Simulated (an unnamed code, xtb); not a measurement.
**Isomers of CH6OSiTe in order of energy**

7 gas-phase structures of CH6OSiTe, found in a search over its isomers (lower ones may exist). Each was relaxed with GFN2-xTB; where two conformers were screened, the lower at r2SCAN-D4/def2-SVP is listed:

A. `CO[SiH2][TeH]`, a singlet
B. `C[Si@H](O)[TeH]`, a singlet
C. `C[Te][SiH2]O`, a singlet
D. `C[Te]O[SiH3]`, a singlet
E. `[SiH3]OC[TeH]`, a singlet
F. `C[SiH2]O[TeH]`, a singlet
G. `O[SiH2]C[TeH]`, a singlet

Make a reasoned guess at their ranking by r2SCAN-D4/def2-SVP single-point energy.

Calculated order at r2SCAN-D4/def2-SVP: B (0.0), C (11.7), A (23.4), G (26.4), F (34.5), D (44.1), E (46.5) kcal/mol.

Energies above the lowest of each column, in kcal/mol; the last columns are at PBE-D3(BJ)/def2-SVP geometries and were run for some of them only (a dash: not run or not comparable):

| structure | GFN2-xTB | HF/STO-3G | r2SCAN-D4/def2-SVP | PBE-D3(BJ)/def2-SVP | CCSD(T)/def2-SVP + ΔMP2/def2-TZVPP |
| --- | --- | --- | --- | --- | --- |
| B | 3.4 | 0.0 | 0.0 | 0.0 | 0.0 |
| C | 3.9 | 8.4 | 11.7 | 10.8 | 10.4 |
| A | 0.0 | 11.4 | 23.4 | – | – |
| G | 17.8 | 29.0 | 26.4 | – | – |
| F | 9.5 | 32.9 | 34.5 | – | – |
| D | 8.8 | 40.3 | 44.1 | – | – |
| E | 11.0 | 36.8 | 46.5 | – | – |

CCSD(T)/def2-SVP + ΔMP2/def2-TZVPP puts B lowest of those it was run on; GFN2-xTB picks A. Flexible structures stand in one conformer each, not always the lowest. Frequencies (PBE-D3(BJ)/def2-SVP) were run for B, C alone. Atoms past krypton carry core potentials in the def2 sets, without spin–orbit terms. ΔMP2 is the change of the MP2 energy from the smaller to the larger basis.

Over these structures GFN2-xTB departs from r2SCAN-D4/def2-SVP by 12.5 kcal/mol on average once a common shift is removed. The r2SCAN-D4/def2-SVP energy: about 3.3 s on a shared host (unnamed code).

Hardware used for the timed runs behind this: 2 threads of Intel Xeon at 2.5 GHz (Skylake/Cascade Lake). The machines were shared with other jobs. The unnamed code was a development build.
